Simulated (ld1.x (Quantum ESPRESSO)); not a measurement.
**technetium: RRKJ pseudisation with BLYP, scalar-relativistic reference atom.**

technetium (Tc), norm-conserving RRKJ (Kleinman–Bylander form), made with ld1.x (Quantum ESPRESSO) 7.5 (BLYP, scalar-relativistic). Core [Kr], reference 4d5 5s1.5 5p0 (charge +0.5). Waves: 5s (bound): rc 2.20 bohr; 5p (bound, empty): rc 2.70 bohr; 4d (bound): rc 1.40 bohr. Local part: the d channel. Core correction: none. rho0 = 0.02.

Problem. Does the generator finish with these settings?

Solution. No. ld1.x (Quantum ESPRESSO) 7.5 stopped with "compute_chi: n is too large": the Bessel-function wave could not be built (negative determinant in compute_phi), and the routine for χ then failed on it.

The run behind this lasted 0.11 s of wall time on one thread (processor not recorded).
